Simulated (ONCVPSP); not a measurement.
## Building the ONCV potential for Cu (Z = 29) (PBE, scalar-relativistic).

The input file (ONCVPSP 4.0.1):

```
# ATOM AND REFERENCE CONFIGURATION
# atsym  z   nc   nv     iexc    psfile
  Cu 29.00    3    4        4      upf
#
#   n    l    f
    1    0    2.00
    2    0    2.00
    2    1    6.00
    3    0    2.00
    3    1    6.00
    3    2   10.00
    4    0    1.00
#
# PSEUDOPOTENTIAL AND OPTIMIZATION
# lmax
    2
#
#   l,   rc,      ep,       ncon, nbas, qcut
    0    1.40    0.00    5    8   10.00
    1    1.05    0.00    3    6   10.60
    2    1.05    0.00    4    9   17.10
#
# LOCAL POTENTIAL
# lloc, lpopt,  rc(5),   dvloc0
    2    5    1.05    0.00
#
# VANDERBILT-KLEINMAN-BYLANDER PROJECTORs
# l, nproj, debl
    0    2    3.40
    1    2    1.20
    2    0    1.30
#
# MODEL CORE CHARGE
# icmod, fcfact, rcfact
    3    4.25    1.30
#
# LOG DERIVATIVE ANALYSIS
# epsh1, epsh2, depsh
   -6.00    5.00    0.04
#
# OUTPUT GRID
# rlmax, drl
    6.00    0.01
#
# TEST CONFIGURATIONS
# ncnf
    4
# nvcnf
#   n    l    f
    4
    3    0    2.00
    3    1    6.00
    3    2   10.00
    4    0    0.00
#
    4
    3    0    2.00
    3    1    6.00
    3    2    9.00
    4    0    0.00
#
    4
    3    0    2.00
    3    1    6.00
    3    2    8.00
    4    0    0.00
#
    4
    3    0    2.00
    3    1    5.00
    3    2   10.00
    4    0    1.00
#
```

Command:

```bash
oncvpsp.x < Cu.dat > Cu.out
```

Output (shortened: citation, most of the input echo, consistency checks and plot data are left out):

```
ONCVPSP  (Optimized Norm-Conservinng Vanderbilt PSeudopotential)
scalar-relativistic version 4.0.1

#   n    l    f        energy (Ha)
    1    0    2.00    -3.2527452E+02
    2    0    2.00    -3.9045224E+01
    2    1    6.00    -3.3698282E+01
    3    0    2.00    -4.2152924E+00
    3    1    6.00    -2.6512387E+00
    3    2   10.00    -1.8516466E-01
    4    0    1.00    -1.6941097E-01

Reference configufation results
  iterations    31
  all-electron total energy (Ha)   -1.65484922D+03

Begin loop to  construct optimized pseudo wave functions
and semi-local pseudopoentials for all angular momenta

Calculating optimized projector #   1

 for l=   0

    Fraction of norm inside rc  0.981178
    Optimizing pswf for qcut=  10.01 a_B^-1,  ecut=  50.09 Ha
    Residual kinetic energy error=  2.47D-06 Ha

    Energy error per electron        Cutoff
         Ha          eV             Ha
         0.01000     0.27211       14.90
         0.00100     0.02721       32.96
         0.00010     0.00272       40.72
         0.00001     0.00027       46.51

Calculating optimized projector #   2

 for l=   0

    Fraction of norm inside rc  0.056748
    Optimizing pswf for qcut=  10.01 a_B^-1,  ecut=  50.09 Ha
    Residual kinetic energy error=  1.73D-06 Ha

    Energy error per electron        Cutoff
         Ha          eV             Ha
         0.01000     0.27211        8.83
         0.00100     0.02721       25.70
         0.00010     0.00272       37.10
         0.00001     0.00027       44.87

WARNING wellstate: negative energy specified for n= 4 l=  1
WARNING scattering state with energy  0.25000000
WARNING will be used for the first projector

   Wellstate for l =  1  n =  4
     eigenvalue =   0.2500
     asymptotic potential =   0.7500
     half-point radius =  3.4994

Calculating optimized projector #   1

 for l=   1

    Fraction of norm inside rc  0.847228
    Optimizing pswf for qcut=  10.59 a_B^-1,  ecut=  56.08 Ha
    Residual kinetic energy error=  1.16D-05 Ha

    Energy error per electron        Cutoff
         Ha          eV             Ha
         0.01000     0.27211       34.80
         0.00100     0.02721       43.40
         0.00010     0.00272       50.40
         0.00001     0.00027       57.88

Calculating optimized projector #   2

 for l=   1

    Fraction of norm inside rc  0.034096
    Optimizing pswf for qcut=  10.59 a_B^-1,  ecut=  56.08 Ha
    Residual kinetic energy error=  1.62D-06 Ha

    Energy error per electron        Cutoff
         Ha          eV             Ha
         0.01000     0.27211       25.17
         0.00100     0.02721       35.74
         0.00010     0.00272       44.37
         0.00001     0.00027       51.34

Calculating optimized projector #   1

 for l=   2

    Fraction of norm inside rc  0.627290
    Optimizing pswf for qcut=  17.08 a_B^-1,  ecut= 145.87 Ha
    Residual kinetic energy error=  1.83D-05 Ha

    Energy error per electron        Cutoff
         Ha          eV             Ha
         0.01000     0.27211       82.14
         0.00100     0.02721       98.84
         0.00010     0.00272      113.85
         0.00001     0.00027      455.36

Construct Vanderbilt / Kleinmman-Bylander projectors

B matrix Hermiticity error, ll=   0
   1   2    4.1653E-04

  Orthonormal projector coefficients  3.4420E+01  9.8341E+00

B matrix Hermiticity error, ll=   1
   1   2    3.3545E-04

  Orthonormal projector coefficients  1.3317E+01 -4.5212E+00

Model core correction analysis
  based on d2Exc/dn_idn_j

d2excae - all-electron derivatives

   -4.338144D-02   -4.014180D-02   -2.757816D-02   -1.541291D-03
   -4.014198D-02   -3.848482D-02   -2.725529D-02   -1.864240D-03
   -2.757852D-02   -2.725551D-02   -2.460790D-02   -7.274296D-03
   -1.541147D-03   -1.863896D-03   -7.272240D-03   -3.482237D-02

d2excps - pseudofunction derivatives with no core correction

   -5.182677D-02   -4.076992D-02   -2.978883D-02   -2.083783D-03
   -4.077121D-02   -3.911226D-02   -3.002208D-02   -1.894951D-03
   -2.978973D-02   -3.002226D-02   -2.614217D-02   -7.327854D-03
   -2.083664D-03   -1.894605D-03   -7.325520D-03   -3.485536D-02

rms 2nd derivative error    2.506809E-03

rmatch, rhocmatch    0.3479   82.1792

Teter function model core charge with specified parameters

d2excps - pseudofunction derivatives with core correction

   -3.999916D-02   -3.786948D-02   -2.865615D-02   -1.480389D-03
   -3.786945D-02   -3.786947D-02   -2.937100D-02   -1.745847D-03
   -2.865630D-02   -2.937117D-02   -2.573251D-02   -7.269364D-03
   -1.480232D-03   -1.745496D-03   -7.267029D-03   -3.482475D-02

rms 2nd derivative error    1.473146E-03

Pseudoatom total energy -196.742273

Diagnostic tests using Vanderbilt-Kleinman-Bylander pseudopotentials
  1 or more projectors used as specified by nproj input data

   l    rcore       rmatch      e in        delta e   norm test  slope test

   0   1.4020244   1.4445929  -4.2152924   0.0000069   1.0002153   1.0001841
   0   1.4020244   1.4445929  -0.1694110   0.0000026   1.0000284   1.0000217

   1   1.0520890   1.0840327  -2.6512387  -0.0000505   1.0002538   1.0002669
   1   1.0520890   1.0840327   0.2500000   0.0000115   1.0003269   1.0003269

   2   1.0520890   1.0840327  -0.1851647  -0.0000017   0.9999716   0.9999783

 Testing for bound ghosts
   n   l    E NL Schr. Eq   E Basis Diag.   E Cutoff

   1   0       -4.215285       -4.215263    134.80
   2   0       -0.169408       -0.069442    134.80

   2   1       -2.651289       -2.651064    140.23

 Testing for highly-localized positive-energy ghosts
       l    <radius>/rc     E Basis Diag.   E Cutoff

       0        0.746019       24.421152    134.80  WARNING - GHOST(+)

Test configuration 0

   n   l     f        eae           eps        diff
   1   0  2.0000 -325.27451999
   2   0  2.0000  -39.04522397
   2   1  6.0000  -33.69828223
   3   0  2.0000   -4.21529237   -4.21528546    6.91D-06
   3   1  6.0000   -2.65123870   -2.65128917   -5.05D-05
   3   2 10.0000   -0.18516466   -0.18516638   -1.72D-06
   4   0  1.0000   -0.16941097   -0.16940841    2.56D-06

    Total energies and differences
      AE_ref= -1.65484922D+03  AE_tst= -1.65484922D+03  dif=  0.00D+00
      PS_ref= -1.96742273D+02  PS_tst= -1.96742273D+02  dif= -1.42D-13
      PSP excitation error=  1.42D-13

Test configuration 1

   n   l     f        eae           eps        diff
   1   0  2.0000 -325.59186900
   2   0  2.0000  -39.35290449
   2   1  6.0000  -34.00678728
   3   0  2.0000   -4.53200588   -4.53158423    4.22D-04
   3   1  6.0000   -2.96913099   -2.96893584    1.95D-04
   3   2 10.0000   -0.50194273   -0.50208480   -1.42D-04

    Total energies and differences
      AE_ref= -1.65484922D+03  AE_tst= -1.65454971D+03  dif=  3.00D-01
      PS_ref= -1.96742273D+02  PS_tst= -1.96442507D+02  dif=  3.00D-01
      PSP excitation error= -2.53D-04

Test configuration 2

   n   l     f        eae           eps        diff
   1   0  2.0000 -326.21755518
   2   0  2.0000  -39.99094519
   2   1  6.0000  -34.64342349
   3   0  2.0000   -5.15541721   -5.15731162   -1.89D-03
   3   1  6.0000   -3.58743895   -3.58895874   -1.52D-03
   3   2  9.0000   -1.08881248   -1.08988954   -1.08D-03

    Total energies and differences
      AE_ref= -1.65484922D+03  AE_tst= -1.65376575D+03  dif=  1.08D+00
      PS_ref= -1.96742273D+02  PS_tst= -1.95657917D+02  dif=  1.08D+00
      PSP excitation error= -8.88D-04

Test configuration 3

psatom: WARNING lschvkbb convergence error n,l,iter=   3   2   3
ea(ii),et,emin,emax -1.851664E-01 -2.036830E-01 -2.036830E-01 -2.036830E-01
run_config: WARNING for fully non-local PS atom, stg. 1
 WARNING no output for configuration 4

Test configuration 4

   n   l     f        eae           eps        diff
   1   0  2.0000 -326.01809516
   2   0  2.0000  -39.66522492
   2   1  6.0000  -34.33140229
   3   0  2.0000   -4.79498349   -4.79735627   -2.37D-03
   3   1  5.0000   -3.22613340   -3.22556194    5.71D-04
   3   2 10.0000   -0.72294243   -0.72487181   -1.93D-03
   4   0  1.0000   -0.50316827   -0.50301694    1.51D-04

    Total energies and differences
      AE_ref= -1.65484922D+03  AE_tst= -1.65192630D+03  dif=  2.92D+00
      PS_ref= -1.96742273D+02  PS_tst= -1.93818443D+02  dif=  2.92D+00
      PSP excitation error= -9.07D-04
```

The run took about 3.8 s on one core of a shared server CPU.
